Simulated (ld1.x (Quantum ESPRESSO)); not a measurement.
Po (Z = 84): TM pseudisation with PBE, scalar-relativistic reference atom.

The input file (ld1.x (Quantum ESPRESSO) 7.5):

```
&input
   title='Po', zed=84., rel=1, dft='PBE', iswitch=3,
   config='[Xe] 4f14 5d10 6s1.75 6p4.25',
   nld=2, rlderiv=2.65, eminld=-3.0, emaxld=5.0, deld=0.02
 /
 &inputp
   pseudotype=2, tm=.true., lloc=1,
   nlcc=.false.,
   file_pseudopw='Po.UPF', file_wfcaegen='ae.wfc', file_wfcncgen='nc.wfc', file_beta='beta', file_chi='chi'
 /
2
6S  1  0   1.75   0.00  0.90  0.90  0.0
6P  2  1   4.25   0.00  2.45  2.45  0.0
 &test
   configts(1)='6s1.75 6p4.25'
 /
```

Command:

```bash
ld1.x < Po.in > Po.out
```

The program printed (shortened: banner, matrices, multipoles, cross overlaps and the repeated all-electron block are left out):

```
[... start of the log left out ...]
     s(4P/4P) =  1.000000  <r> =   0.3954  <r2> =    0.1775  r(max) =   0.3703
     s(3D/3D) =  1.000000  <r> =   0.1551  <r2> =    0.0281  r(max) =   0.1280
     s(5S/5S) =  1.000000  <r> =   0.8092  <r2> =    0.7329  r(max) =   0.7552
     s(5P/5P) =  1.000000  <r> =   0.9207  <r2> =    0.9543  r(max) =   0.8346
     s(4D/4D) =  1.000000  <r> =   0.4143  <r2> =    0.1979  r(max) =   0.3750
     s(4F/4F) =  1.000000  <r> =   0.4290  <r2> =    0.2190  r(max) =   0.3351
     s(5D/5D) =  1.000000  <r> =   1.1736  <r2> =    1.5875  r(max) =   0.9942
     s(6S/6S) =  1.000000  <r> =   2.0498  <r2> =    4.7459  r(max) =   1.7890
     s(6P/6P) =  1.000000  <r> =   2.8042  <r2> =    9.0739  r(max) =   2.2972

     ------------------------ End of All-electron run ------------------------

     --------------------- Generating NC pseudopotential ---------------------

      Generating local pot.: lloc=1, matching radius rcloc =   2.4500

      Wfc   6S  rcut= 0.900  Using Troullier-Martins method

       Warning: n=1, l=0 expected 0 nodes, found 1
       Setting wfc to zero for this iteration
       (This warning will only be printed once per wavefunction)

     ------------------- End of pseudopotential generation -------------------

     Computing logarithmic derivative in   2.65237

       Warning: n=2, l=1 expected 0 nodes, found 1
       Setting wfc to zero for this iteration
       (This warning will only be printed once per wavefunction)

 %%%%%%%%%%%%%%%%%%%%%%%%%%%%%%%%%%%%%%%%%%%%%%%%%%%%%%%%%%%%%%%%%%%%%%%%%%%%%%
     Error in routine run_pseudo (1):
     Errors in PS-KS equation
 %%%%%%%%%%%%%%%%%%%%%%%%%%%%%%%%%%%%%%%%%%%%%%%%%%%%%%%%%%%%%%%%%%%%%%%%%%%%%%

     stopping ...
```

The run stopped because the pseudo-atom solver did not find the valence states with the expected number of nodes, which is the usual sign of a ghost state.

The run took about 0.85 s on one core of a shared server CPU.
